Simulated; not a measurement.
The uranium ion U4+, configuration [Rn] 5f2. Method: scalar-relativistic Kohn-Sham, r2SCAN, spin-unpolarised, spherical densities, finite nucleus; meta-GGA in the generalised Kohn-Sham scheme; Fermi nuclear charge, rms radius 5.8571 fm; computed with a radial shooting solver on a logarithmic mesh with Libxc functionals.

Normalised radial functions P(r) = r R(r), r in bohr:

r	5d	6s
0.000544	0.0000	0.0451
0.0007313	0.0000	0.0551
0.0009754	0.0000	0.0664
0.001311	0.0001	0.0796
0.001749	0.0001	0.0935
0.002352	0.0002	0.1082
0.003137	0.0005	0.1212
0.004217	0.0012	0.1306
0.005624	0.0025	0.1319
0.007562	0.0053	0.1196
0.01009	0.0110	0.0884
0.01356	0.0229	0.0318
0.01809	0.0453	-0.0456
0.02432	0.0877	-0.1332
0.03269	0.1595	-0.1935
0.0436	0.2629	-0.1776
0.05862	0.3896	-0.0493
0.07819	0.4793	0.1487
0.1051	0.4336	0.2787
0.1402	0.1596	0.1609
0.1885	-0.3123	-0.1857
0.2514	-0.6683	-0.3903
0.338	-0.5302	-0.1060
0.4508	0.1560	0.4229
0.6061	0.9566	0.5108
0.8085	1.2464	-0.1001
1.087	0.9439	-0.8301
1.461	0.4534	-0.9865
1.949	0.1418	-0.6342
2.621	0.0247	-0.2305
3.495	0.0022	-0.0452
4.699	0.0001	-0.0037

5d: eigenvalue -139.01 eV, 2 radial nodes at r = 0.156, 0.427 bohr, <r> = 0.880 bohr, 90 % of the charge inside 1.28 bohr. 6s: eigenvalue -85.148 eV, 5 radial nodes at r = 0.0154, 0.0633, 0.163, 0.358, 0.780 bohr, <r> = 1.45 bohr, 90 % of the charge inside 2.05 bohr.

Time and hardware: the run behind this needed 0.15 s of wall time on one thread (processor not recorded).
